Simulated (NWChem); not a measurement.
Molecule: C2H6O2Si; SMILES O[C@H]1CO[SiH2]1

```xyz
11

O      0.2310    -1.9444     0.3356
C      0.0290    -0.8050    -0.4966
C     -1.2811    -0.0747    -0.0874
O     -0.7981     1.2536     0.2736
Si     0.8207     0.8689    -0.0011
H      1.1162    -2.2953     0.1548
H      0.0322    -1.0808    -1.5606
H     -2.0159     0.0116    -0.8954
H     -1.7385    -0.5669     0.7775
H      1.4734     1.7199    -1.0384
H      1.6925     0.8508     1.2074
```
Atoms are numbered in this order, from 1.

All runs: NWChem. The geometry was optimised at B3LYP/6-31G* (spherical d). Total energies of different functionals are on different scales.

| level | energy (Ha) | highest occupied level (eV) | orbital gap (eV) | dipole (D) |
|---|---|---|---|---|
| PBE/def2-TZVP | -519.4405 | -5.86 | 4.54 | 2.28 |
| B3LYP/def2-TZVP | -519.8799 | -7.12 | 6.42 | 2.41 |
| TPSSh/def2-TZVP | -519.8817 | -6.54 | 5.77 | 2.33 |
| CAM-B3LYP/def2-TZVP | -519.7709 | -8.76 | 9.24 | 2.48 |
| PBE0/def2-TZVP | -519.4781 | [?] | [?] | 2.39 |

Q: Fill in the missing entries.

A: 
- PBE0/def2-TZVP, highest occupied level (eV): -7.32
- PBE0/def2-TZVP, orbital gap (eV): 6.86
